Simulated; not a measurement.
Ce X, 49 electrons, occupied as [Kr] 4d9 5s2 5p2 (not the ground configuration). Calculated with a radial shooting solver on a logarithmic mesh with Libxc functionals: scalar-relativistic Kohn-Sham, PBE, spin-polarised, spherical densities, finite nucleus; open shells are filled with parallel spins first (spin-orbit coupling, left out, can overturn this in heavy ions); Fermi nuclear charge, rms radius 4.8771 fm.

Normalised radial functions P(r) = r R(r), r in bohr:

r           4p up    4d up  5p down
0.002562   0.0094   0.0001   0.0046
0.003362   0.0150   0.0002   0.0073
0.004413   0.0240   0.0003   0.0116
0.005793   0.0381   0.0007   0.0185
0.007604   0.0599   0.0015   0.0290
0.009981   0.0930   0.0032   0.0451
0.0131     0.1416   0.0066   0.0686
0.0172     0.2097   0.0135   0.1015
0.02257    0.2987   0.0270   0.1446
0.02963    0.4030   0.0527   0.1948
0.03889    0.5026   0.0992   0.2426
0.05104    0.5568   0.1779   0.2677
0.06646    0.5076   0.2948   0.2421
0.08724    0.2921   0.4566   0.1350
0.1145    -0.0999   0.6323  -0.0570
0.1503    -0.5563   0.7477  -0.2753
0.1973    -0.8217   0.6876  -0.3885
0.259     -0.6170   0.3497  -0.2571
0.3399     0.1005  -0.2499   0.1209
0.4461     0.9670  -0.9039   0.5030
0.5856     1.4249  -1.2928   0.5227
0.7686     1.2311  -1.2219   0.0367
1.009      0.6894  -0.8151  -0.6432
1.324      0.2465  -0.3789  -1.0011
1.738      0.0515  -0.1137  -0.8247
2.282      0.0054  -0.0194  -0.3997
2.995      0.0002  -0.0016  -0.1061
3.931      0.0000  -0.0001  -0.0134

4p up: eigenvalue -351.49 eV, 2 radial nodes at r = 0.108, 0.329 bohr, <r> = 0.664 bohr, 90 % of the charge inside 0.961 bohr. 4d up: eigenvalue -249.10 eV, 1 radial node at r = 0.306 bohr, <r> = 0.718 bohr, 90 % of the charge inside 1.07 bohr. 5p down (empty): eigenvalue -132.08 eV, 3 radial nodes at r = 0.107, 0.315, 0.780 bohr, <r> = 1.45 bohr, 90 % of the charge inside 2.05 bohr.

Run time: the run behind this took 0.27 s of wall time on one thread (processor not recorded).
